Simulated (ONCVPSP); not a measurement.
## At: from the effect back to the setting (ONCV)

Base potential:

```
Element                 : At
Generator               : ONCVPSP 4.0.1
Type                    : optimised norm-conserving Vanderbilt (ONCV)
Functional              : PBEsol
Relativity              : scalar-relativistic
Frozen core             : [Kr] 4d10 4f14
Valence charge          : 25
Reference configuration : 5s2 5p6 5d10 6s1.75 6p5.25
Partial waves           : 5s+6s: rc 1.30 bohr, ncon 4, nbas 8, qcut 9 1/bohr, 2 projectors; 5p+6p: rc 1.20 bohr, ncon 4, nbas 9, qcut 11.1 1/bohr, 2 projectors; 5d: rc 1.80 bohr, ncon 4, nbas 8, qcut 9.8 1/bohr, 1 projector
Local potential         : polynomial inside 1.05 bohr (lpopt 4, dvloc0 0 Ha)
Core correction         : none
```

Cutoffs, loose and tight: the cutoffs (Ha) at which the residual kinetic energy of the hardest occupied pseudo-wave falls to 1 and 0.1 mHa per electron. They do not see the model core or the augmentation charge, which bear on the density cutoff. Test errors are all-electron minus pseudo excitation energies from the reference, over the configurations 5s2 5p6 5d10 6s2 6p5; 5s2 5p6 5d10 6s2 6p4; 5s2 5p6 5d10 6s2 6p3; 5s2 5p6 5d9 6s2 6p5; variants that change the core or the reference have their own tests.

Only the scale of all radii (base = 1) is moved (1 further runs of the sweep failed or gave no value and are left out):

```
scale of all radii (base = 1)  cutoff, loose  cutoff, tight  bound ghosts  largest test error (meV)
                         0.77          95 Ha         174 Ha          none                       -19
                         0.86          55 Ha         126 Ha          none                       -21
                         0.93          51 Ha          70 Ha          none                       -20
                         0.98          49 Ha          56 Ha          none                       -19
                         1.05          45 Ha          52 Ha          none                       -15
                          1.1          43 Ha          50 Ha          none                       -11
                         1.25          33 Ha          42 Ha          none                       +35
```

Problem. One more run gave cutoff, loose: 38 Ha; cutoff, tight: 46 Ha; bound ghosts: none; largest test error (meV): +20. Which value of the scale of all radii (base = 1) was used?

Solution. 1.18. The loose cutoff moves one way along this sweep, from 95 Ha at 0.77 to 33 Ha at 1.25, which places the run between 1.1 and 1.25.

Run times: 9 timed runs behind this needed 3.3 to 3.9 s of wall time each (median 3.5 s), on one thread (processor not recorded).
